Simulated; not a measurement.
All-electron atom: Mt4+ in [Rn] 5f14 6d5.

Method: non-relativistic Kohn-Sham, PBE, spin-polarised, spherical densities, point nucleus; open shells are filled with parallel spins first (spin-orbit coupling, left out, can overturn this in heavy ions); relativity is left out, which matters for an element this heavy; computed with a radial shooting solver on a logarithmic mesh with Libxc functionals.

Energy parts (eV):
total: -1044541.46
kinetic: 1044368.49
electron-nucleus: -2472481.73
Hartree: 399183.66
exchange-correlation: -15611.88

Orbitals (lengths in bohr, moments of r in powers of bohr):
orbital  occ.  eigenvalue (eV)      <r^2>      <r>       <r^4>
1s down     1        -142900.7  0.0002564  0.01386   1.653e-07
1s up       1        -142900.7  0.0002564  0.01386   1.653e-07
2s up       1        -25690.63   0.003888  0.05764  0.00002517
2s down     1        -25690.40   0.003888  0.05764  0.00002517
2p up       3        -24996.91   0.002842  0.04851  0.00001545
2p down     3        -24996.73   0.002842  0.04851  0.00001545
3s up       1        -6883.411    0.02283   0.1417   0.0007681
3s down     1        -6883.322    0.02283   0.1417   0.0007681
3p up       3        -6531.003    0.02066   0.1338   0.0006550
3p down     3        -6530.921    0.02066   0.1338   0.0006550
3d up       5        -5872.207    0.01539   0.1151   0.0004034
3d down     5        -5872.067    0.01539   0.1151   0.0004034
4s up       1        -1936.284    0.09677   0.2935     0.01314
4s down     1        -1936.154    0.09676   0.2935     0.01313
4p up       3        -1763.860    0.09550   0.2906     0.01304
4p down     3        -1763.718    0.09549   0.2906     0.01304
4d up       5        -1439.848    0.09104   0.2820     0.01243
4d down     5        -1439.671    0.09103   0.2820     0.01243
4f up       7        -983.6563    0.07820   0.2607     0.01022
4f down     7        -983.4879    0.07819   0.2607     0.01021
5s up       1        -489.3238     0.3729   0.5782      0.1924
5s down     1        -489.0107     0.3729   0.5782      0.1923
5p up       3        -415.0203     0.3941   0.5932      0.2183
5p down     3        -414.7102     0.3940   0.5932      0.2180
5d up       5        -280.5565     0.4493   0.6302      0.2956
5d down     5        -280.2190     0.4486   0.6299      0.2941
5f up       7        -111.1047     0.6363   0.7395      0.6802
5f down     7        -110.4975     0.6282   0.7356      0.6572
6s up       1        -109.9568      1.689    1.233       3.996
6s down     1        -107.1158      1.664    1.223       3.891
6p up       3         -86.3596      1.994    1.337       5.680
6p down     3         -83.1595      1.969    1.328       5.575
6d up       5         -49.4541      3.114    1.663       14.64
6d down     0         -45.8534      3.158    1.671       15.29

The highest occupied level is 6d up at -49.454 eV. The density falls to 0.001 e/bohr^3 at r = 3.35 bohr.

Timing: the calculation behind this needed 0.37 s of wall time on one thread (processor not recorded).
